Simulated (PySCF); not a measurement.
Molecule: `O=Cc1ccsc1`, C5H4OS.

Atoms are numbered as in `[O:1]=[CH:2][c:3]1[cH:4][cH:5][s:6][cH:7]1`. Hydrogens are named by the atom that carries them.

Geometry PBE0-D3(BJ)/def2-SVP throughout; GIAO in PySCF, gas phase, one conformer, non-relativistic; equivalent atoms averaged; functional PBE0.

Q: How do the absolute shieldings σ depend on the basis set? (a selection of nuclei; ppm; last column core-seconds on shared hosts with different chips, so compare them loosely)

A: 
```csv
basis set,functions,O1,C2,C7,C5,C3,S6,H(C2),H(C7),H(C4),core-s
STO-3G,43,-265.5,107.9,114.2,115.3,122.2,526.8,22.62,25.15,25.96,3.4
pcSseg-0,75,-409.1,-5.2,42.5,48.9,44.6,297.7,22.03,24.59,25.58,5.6
6-31G,75,-309.2,22.3,64.0,69.4,62.1,346.5,21.82,24.21,25.19,6.8
6-31G*,110,-256.0,22.0,64.5,70.9,60.2,321.0,22.07,23.91,24.73,9.8
cc-pVDZ,122,-275.0,19.6,62.2,67.9,55.5,329.2,21.46,23.11,24.07,8.3
def2-SVP,122,-278.5,16.6,59.4,65.8,54.6,330.0,21.66,23.28,24.15,7.5
pcSseg-1,146,-320.5,-1.0,44.5,50.5,38.4,253.8,21.32,23.00,23.83,22
aug-cc-pVDZ,201,-252.1,15.4,60.2,66.7,54.3,320.8,21.05,22.85,23.77,18
"6-311+G(2d,p)",221,-288.0,2.1,48.3,54.7,40.3,237.6,21.27,23.02,23.93,23
def2-TZVP,247,-296.0,1.1,47.7,54.1,38.6,215.2,21.25,23.02,23.87,24
cc-pVTZ,270,-294.7,2.8,48.9,55.0,41.2,278.6,21.18,22.84,23.76,27
IGLO-III,294,-304.9,-6.0,41.2,47.8,32.5,244.0,21.13,22.88,23.82,28
pcSseg-2,315,-308.9,-7.1,39.9,46.5,31.7,235.8,21.03,22.74,23.58,47
```

Q: Which nucleus among those listed moves most, in ppm?

A: S6 (aromatic ring sulfur): from 215.2 ppm with def2-TZVP to 526.8 ppm with STO-3G. The smallest spread is 1.59 ppm, at H(C2). Proton shifts span only some 12 ppm, so a few tenths of a ppm matter as much there as several ppm in carbon.

Q: Taking the largest basis, pcSseg-2 (315 functions), as the yardstick, rank the others by their worst heavy-atom deviation.

A: IGLO-III 8.1 ppm (294 functions), pcSseg-1 18.0 ppm (146 functions), def2-TZVP 20.6 ppm (247 functions), 6-311+G(2d,p) 20.9 ppm (221 functions), cc-pVTZ 42.7 ppm (270 functions), aug-cc-pVDZ 85.0 ppm (201 functions), 6-31G* 85.1 ppm (110 functions), cc-pVDZ 93.3 ppm (122 functions), def2-SVP 94.2 ppm (122 functions), pcSseg-0 100.2 ppm (75 functions), 6-31G 110.6 ppm (75 functions), STO-3G 290.9 ppm (43 functions).

A small basis that lands close on one nucleus may do so by chance; judge by the trend and by all nuclei.
